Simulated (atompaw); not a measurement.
## francium: PAW (atompaw) pseudisation with PBE, scalar-relativistic reference atom.

| Item | Value |
| --- | --- |
| Element | Fr (Z = 87) |
| Generator | atompaw 4.2.0.5 |
| Type | PAW |
| Functional | PBE |
| Relativity | scalar-relativistic |
| Frozen core | [Xe] 4f14 5d10 |
| Valence charge | 9 |
| Reference configuration | 6s2 6p6 6d0 7s0 7p0 (charge +1) |
| Partial waves | 6s (bound): rc 2.80 bohr; 7s (bound, empty): rc 3.00 bohr; 6p (bound): rc 3.00 bohr; 7p (bound, empty): rc 3.00 bohr; 6d (bound, empty): rc 3.00 bohr; 6d channel at 1.1 Ry: rc 3.00 bohr |
| Local potential | troulliermartins scheme with l = 3 at 0 Ry, radius 2.55 bohr |
| Core correction | smooth core density matched at 2.20 bohr |
| Augmentation charge | sinc compensation charge, radius 2.80 bohr; PAW radius 3.00 bohr; waves and projectors: custom polynom gramschmidtortho |

Calculated quality:

```
Cutoffs needed                                           : 8 Ry and 15 Ry (the cutoffs (Ry, on a coarse ladder) from which the occupation-weighted sum of valence levels, in a spherical-Bessel basis at the reference potential, stays within 10 and 1 mRy of its value at 400 Ry)
Ghost test                                               : no extra level below or beside the all-electron valence levels (s, p, d, f tested) (spherical-Bessel basis up to 400 Ry, 20 bohr box)
Lowest eigenvalue of the overlap operator                : 0.15 (s channel)
Overlap eigenvalues printed by atompaw (projector basis) : 0.0379, 0.451, 0.572, 1.91, 5.52, 24.4
Share of each valence orbital outside the PAW sphere     : 6s 3 %, 7s 89 %, 6p 15 %, 7p 95 %, 6d 73 %
```

Generation and tests took about 17 s on one core of a shared server CPU.
